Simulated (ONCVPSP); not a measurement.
Pseudopotential generation for bismuth: ONCV, PBE, fully relativistic.

Input for ONCVPSP 4.0.1:

```
# ATOM AND REFERENCE CONFIGURATION
# atsym  z   nc   nv     iexc    psfile
  Bi 83.00   13    2        4      upf
#
#   n    l    f
    1    0    2.00
    2    0    2.00
    2    1    6.00
    3    0    2.00
    3    1    6.00
    3    2   10.00
    4    0    2.00
    4    1    6.00
    4    2   10.00
    4    3   14.00
    5    0    2.00
    5    1    6.00
    5    2   10.00
    6    0    2.00
    6    1    2.00
#
# PSEUDOPOTENTIAL AND OPTIMIZATION
# lmax
    2
#
#   l,   rc,      ep,       ncon, nbas, qcut
    0    0.95    0.00    4    8    5.40
    1    2.30    0.00    4    7    3.10
    2    2.00    0.11    4    9    5.30
#
# LOCAL POTENTIAL
# lloc, lpopt,  rc(5),   dvloc0
    4    5    0.70    3.00
#
# VANDERBILT-KLEINMAN-BYLANDER PROJECTORs
# l, nproj, debl
    0    2    3.70
    1    2    1.50
    2    2    0.80
#
# MODEL CORE CHARGE
# icmod, fcfact, rcfact
    0    0.00    0.00
#
# LOG DERIVATIVE ANALYSIS
# epsh1, epsh2, depsh
   -2.00    5.00    0.02
#
# OUTPUT GRID
# rlmax, drl
    6.00    0.01
#
# TEST CONFIGURATIONS
# ncnf
    4
# nvcnf
#   n    l    f
    2
    6    0    2.00
    6    1    3.00
#
    2
    6    0    2.00
    6    1    1.00
#
    2
    6    0    2.00
    6    1    0.00
#
    2
    6    0    1.00
    6    1    0.00
#
```

Command:

```bash
oncvpspr.x < Bi.dat > Bi.out
```

Output (shortened: citation, most of the input echo, consistency checks and plot data are left out):

```
ONCVPSP  (Optimized Norm-Conservinng Vanderbilt PSeudopotential)
relativistic version 4.0.1

#   n    l    f        energy (Ha)
    1    0    2.00    -3.3269397D+03
    2    0    2.00    -5.9744705D+02
    2    1    6.00    -4.8866782D+02    -5.7393378D+02
    3    0    2.00    -1.4441973D+02
    3    1    6.00    -1.1472502D+02    -1.3381691D+02
    3    2   10.00    -9.3349534D+01    -9.7395796D+01
    4    0    2.00    -3.3375379D+01
    4    1    6.00    -2.4063154D+01    -2.8767987D+01
    4    2   10.00    -1.5704785D+01    -1.6582649D+01
    4    3   14.00    -5.7966575D+00    -5.9984049D+00
    5    0    2.00    -6.0777077D+00
    5    1    6.00    -3.5765024D+00    -4.4821557D+00
    5    2   10.00    -1.2449916D+00    -1.3554585D+00
    6    0    2.00    -8.0998988D-01
    6    1    2.00    -3.9778720D-01    -4.8257537D-01

Reference configufation results
  iterations    19
  all-electron total energy (Ha)   -2.15811648D+04

Begin loop to  construct optimized pseudo wave functions
and semi-local pseudopoentials for all angular momenta

   Wellstate for l =  0  n =  8 kap= -1
     eigenvalue =   2.8900
     asymptotic potential =   3.3900
     half-point radius =  2.9082

Calculating optimized projector #   1

 for l=   0

    Fraction of norm inside rc  0.058244
    Optimizing pswf for qcut=   5.41 a_B^-1,  ecut=  14.66 Ha

optimize: ERROR ps0norm > uunorm, code will stop
```

The run stopped because the continuity conditions at rc already need more norm inside rc than the all-electron wave has, so norm conservation cannot be met.

The run took about 0.52 s on one core of a shared server CPU.
